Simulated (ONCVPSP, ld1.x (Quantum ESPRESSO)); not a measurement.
Hardness and transferability of assorted potentials

Generated with ld1.x 7.5 (TM, RRKJ, ultrasoft, PAW), atompaw 4.2 or ONCVPSP 4.0.1. The cutoff is in Ry: for ld1.x and atompaw files where the sum of valence levels is converged to 10 mRy in a Bessel basis, for ONCV files where the hardest occupied wave has 1 mHa per electron of residual kinetic energy. The error is the largest all-electron minus pseudo excitation energy over each file’s own test configurations (ionisations up to +4, promotions, holes and added fractions of an electron), all of which were solved. The labels leave out finer settings (local radius, basis sizes, second energies), which also bear on the numbers. Spin-polarised tests are not counted. The rows are a selection from randomly drawn settings: files with unsolved tests, undetermined cutoffs or missed reference levels are left out.

A true bound ghost makes a file unfit for plane-wave use even where its test errors are small: the radial tests pick states by their node count and pass the ghost by.

| element | potential | cutoff (Ry) | largest error (meV) | bound ghosts |
| --- | --- | --- | --- | --- |
| Be | ONCV, LDA (Perdew-Zunger), fully relativistic, rc 1.40/1.10/1.35 (spd), local smoothed, core correction yes, reference 2s2, qcut 5.3/6.8/6.2, projectors 2/2/2 | 31 | +15 | s |
| Si | TM, PBE, non-relativistic, rc 1.50/1.40 (sp), local p, core correction yes, reference 3s2 3p1 | 40 | +23 | none |
| Mo | TM semilocal, PBE, scalar-relativistic, rc 2.40/2.00/2.25 (spd), local p, core correction no, reference 4p6 4d5 5s1 5p0 | 35 | +153 | none |
| Tc | ONCV, BLYP, scalar-relativistic, rc 1.65/1.95/2.00 (spd), local smoothed, core correction yes, reference 4s2 4p6 4d5 5s1, qcut 5.6/7.4/6.2, projectors 2/2/2 | 36 | +47 | none |
| Sn | ONCV, PBEsol, scalar-relativistic, rc 1.50/1.70/1.40 (spd), local smoothed, core correction yes, reference 4s2 4p6 4d10 5s2 5p2, qcut 9.3/8.9/13.5, projectors 2/2/2 | 96 | -13 | none |
| Sb | ONCV, revPBE, scalar-relativistic, rc 1.95/2.00/0.95 (spd), local smoothed, core correction yes, reference 4d10 5s2 5p3, qcut 2.8/4.3/9.2, projectors 2/2/1 | 108 | -215 | s, p |
| Po | TM semilocal, PBEsol, scalar-relativistic, rc 1.90/2.45 (sp), local p, core correction yes, reference 6s2 6p3 | 30 | -114 | none |

Fill in the row for In: ONCV, PBE, scalar-relativistic, rc 2.15/2.20/1.20 (spd), local d, core correction yes, reference 4d10 5s1.5, qcut 2.7/3.7/8.1, projectors 3/2/0.

cutoff 111 Ry, largest error +85 meV, bound ghosts: none.

Time and hardware: 8 timed runs behind this took 3.5 to 7.2 s of wall time each (median 4.2 s), on one thread (processor not recorded).
